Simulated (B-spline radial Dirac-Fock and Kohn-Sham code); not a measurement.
## Ionisation of each subshell: At⁴⁺

System: astatine as At⁴⁺, configuration 1s2 2s2 2p6 3s2 3p6 3d10 4s2 4p6 4d10 4f14 5s2 5p6 5d10 6s2 6p1; nuclear rms radius 5.5391 fm (A = 210).

The run's input, task.json:

```json
{"items": [{
  "Z": 85,
  "q": 4,
  "cfg": [[1, 0, 2], [2, 0, 2], [2, 1, 6], [3, 0, 2], [3, 1, 6], [3, 2, 10], [4, 0, 2], [4, 1, 6], [4, 2, 10], [4, 3, 14], [5, 0, 2], [5, 1, 6], [5, 2, 10], [6, 0, 2], [6, 1, 1]],
  "A": 210,
  "rrms": 5.5391,
  "do": ["binding"]
}]}
```

Command: `python xray_run.py task.json out`

Method: multi-electron Dirac-Fock with separately optimised hole states, Breit and Lamb-shift corrections added in first order. Computed with a radial atomic solver. Correlation and solid-state effects are left out. Energies are counted from the vacuum level.

All terms are in eV, carry their sign (relaxation lowers the binding energy) and add up to the binding energy; ⟨r⟩ is the mean radius of the orbital in the initial state.

```
subshell  −ε (Koopmans)  relaxation    Breit      QED  binding energy  ⟨r⟩ (bohr)
       K        96427.4      -96.32  -365.05  -193.64         95772.4       0.015
      L1        17671.6      -57.15   -43.40   -30.47         17540.6       0.064
      L2        16965.3      -62.43   -71.84    -1.32         16829.7       0.052
      L3        14361.6      -57.71   -40.57    -3.61         14259.8       0.061
      M1         4419.1      -31.41    -8.23    -7.15          4372.3       0.165
      M2         4101.0      -32.80   -14.04    -0.50          4053.6       0.156
      M3         3507.0      -30.20    -7.32    -0.93          3468.5       0.173
      M4         2995.1      -33.58    -6.13     0.53          2955.9       0.150
      M5         2871.2      -32.69    -3.96     0.21          2834.8       0.155
      N1         1114.6      -12.98    -1.74    -1.82          1098.0       0.363
      N2          974.0      -13.03    -3.08    -0.08           957.8       0.363
      N3          823.8      -11.61    -1.35    -0.19           810.6       0.397
      N4          596.0      -11.65    -0.88     0.16           583.6       0.399
      N5          567.7      -11.21    -0.39     0.08           556.2       0.410
      N6          269.3      -11.50     0.14     0.13           258.1       0.414
      N7          262.6      -11.27     0.35     0.10           251.8       0.419
      O1          254.9       -3.47    -0.31    -0.38           250.7       0.796
      O2          202.4       -3.22    -0.53     0.01           198.6       0.843
      O3          171.7       -2.66    -0.18    -0.02           168.9       0.923
      O4          93.84       -2.02    -0.05     0.04           91.81       1.084
      O5          89.68       -1.86     0.02     0.03           87.86       1.118
      P1          61.85       -0.38    -0.05    -0.07           61.36       1.842
    P2,3          47.03       -0.19    -0.05     0.00           46.79       2.250
```

For the deepest level, K (1s), the Breit terms make up -0.381 % of the binding energy, QED -0.202 % and orbital relaxation -0.101 %.

Going to the tabulated ground configuration of the next ion removes an electron from P2,3 (6p), computed at 46.79 eV. NIST lists 50.39 eV as the ionisation energy of this species (semi-empirical), +3.60 eV from the computed value. Where a p, d or f shell is open in either ion the computed value averages over both j values and all terms, while the table refers to the lowest levels; that difference holds spin-orbit splitting (largest in heavy or highly charged ions), term energies where several electrons share open shells, and correlation, and it can reach 10 % or more.
